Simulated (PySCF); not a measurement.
## Substituent chemical shifts

Parent skeleton `[CH3:1][SiH2:2][SiH2:3][C:4]([SiH3:5])=[CH:6][F:7]`; one hydrogen on atom 5 is replaced by X. Hydrogens on one atom are averaged.

[PySCF: σ from GIAO-PBE0/pcSseg-1; structure optimised with GFN2-xTB; rapidly exchanging positions averaged; single conformer; non-relativistic Hamiltonian; in vacuum]

References, each an isolated molecule treated in the same way: $^{13}$C (σ = 186.93 ppm), $^{29}$Si (σ = 349.16 ppm), $^{1}$H (σ = 31.72 ppm) against TMS; CFCl3 for $^{19}$F (σ = 170.95 ppm).

Parent (X = H): C1 -9.1, Si2 -84.0, Si3 -88.2, C4 103.3, Si5 -71.8, C6 169.2, F7 -45.1, H(C1) 0.14, H(Si2) 3.99 ppm. Effects are Δδ = δ(X) − δ(H), positive for deshielding.

Task: Order these by the shift of H(C1), most shielded first.
A. X = CH3
B. X = OCH3
C. X = NH2

Result: A (+0.00 ppm), B (+0.19 ppm), C (+0.48 ppm).

Task: Order these by the shift of Si3, most shielded first.
A. X = CHF2
B. X = CN
C. X = NH2
D. X = CH3
E. X = NHCH3

Result: B (+1.3 ppm), D (+10.8 ppm), C (+12.9 ppm), E (+15.6 ppm), A (+17.5 ppm).

Unscaled 19F shifts against computed CFCl3 carry errors that often reach 10 to 50 ppm.

Time and hardware: 7 timed runs behind this (PBE0/pcSseg-1 NMR shielding; inputs of 18 to 23 atoms) took 28 to 80 s of wall time each (median 63 s), on one thread of Arm Neoverse V1 or Intel Xeon 6975P-C. The hosts were shared, so the times are rough.
